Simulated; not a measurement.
Reactions of `C=C[SiH2][SiH3]`.

Calculated with an electronic-structure code (gas phase, PBE0-D4/def2-TZVP geometries, no zero-point term in ΔE). CCSD(T)/CBS adds triple-zeta CCSD(T) − MP2 to the extrapolated MP2 energy (def2 sets, frozen cores). This one scheme is used for every species. Double bonds are as drawn, so ΔE can hold a change between cis and trans. DFT in def2-TZVPP. Elements past krypton have def2 core potentials. For I, Se, Te outer-core shells are correlated without core-valence functions, which leaves a few kJ/mol of doubt a bond. Scalar relativity is left out up to krypton. Each species was taken in one conformer, which may not be the lowest.

```json
{"reaction": "`C=C[SiH2][SiH3]` + `F[SiH](F)N[SiH](Cl)Cl` → `C=C[SiH2]N[SiH](Cl)Cl` + `F[SiH](F)[SiH3]`", "PBE0-D4 (eV)": "0.33"}
{"reaction": "`C=C[SiH2][SiH3]` + `N[SiH3]` → `C=C[SiH2]N[SiH3]` + SiH₄", "PBE0-D4 (eV)": "-0.51"}
{"reaction": "`C=C[SiH2][SiH3]` + `[SiH3]CI` → `[SiH3]C([SiH3])I` + `C=C[SiH3]`", "PBE0-D4 (eV)": "0.06"}
{"reaction": "`C=C[SiH2][SiH3]` + `CBBN` → `C=C[SiH2]BN` + `CB[SiH3]`", "PBE0-D4 (eV)": "0.18"}
{"reaction": "`C=C[SiH2][SiH3]` + `B[SiH2]/C=C/O` → `B[SiH2][SiH2][SiH3]` + `C=C/C=C\\O`", "PBE0-D4 (eV)": "-0.06"}
{"reaction": "`C=C[SiH2][SiH3]` + `C=C(F)[SiH2][AlH2]` → `C=C[SiH2][SiH2]F` + `C=C[SiH2][AlH2]`", "PBE0-D4 (eV)": "-1.84"}
{"reaction": "`C=C[SiH2][SiH3]` + `[CH3][AlH][SH]` → `[CH3][AlH][S][SiH3]` + `C=C[SiH3]`", "PBE0-D4 (eV)": "-0.53"}
{"reaction": "`C=C[SiH2][SiH3]` + H₂Te → `[SiH3][SiH2][TeH]` + ethylene", "PBE0-D4 (eV)": "-0.68"}
{"reaction": "`C=C[SiH2][SiH3]` + HI → `C=C[SiH2]I` + SiH₄", "PBE0-D4 (eV)": "-0.85"}
{"reaction": "`C=C[SiH2][SiH3]` + `C[Se][BH][AlH2]` → `C=C[SiH2][AlH2]` + `C[Se]B[SiH3]`", "PBE0-D4 (eV)": "-0.09"}
```

(1) Give the CCSD(T)/CBS values in the same order. (Best estimate.)

Largest T1 diagnostic: 0.014, for `B[SiH2][SiH2][SiH3]`.

## Answers

(1) Computed: 0.33, -0.66, -0.07, 0.14, -0.11, -2.02, -0.62, -0.69, -0.96, -0.08 eV.

Wall times of runs on species here (2 to 14 atoms): PBE0-D4/def2-TZVPP single point (28 runs), 0.25 to 5.5 s each on 2 to 4 threads, plus one NVIDIA H100 GPU for 2 of the runs; PBE0-D4/def2-TZVP vibrational analysis (19 runs), 1.5 s to 3.4 min each on 2 to 4 threads. They ran on various AMD EPYC, Arm Neoverse and Intel Xeon processors (where recorded). Some hosts and some GPUs were shared, so the times are rough. The program was a development build.
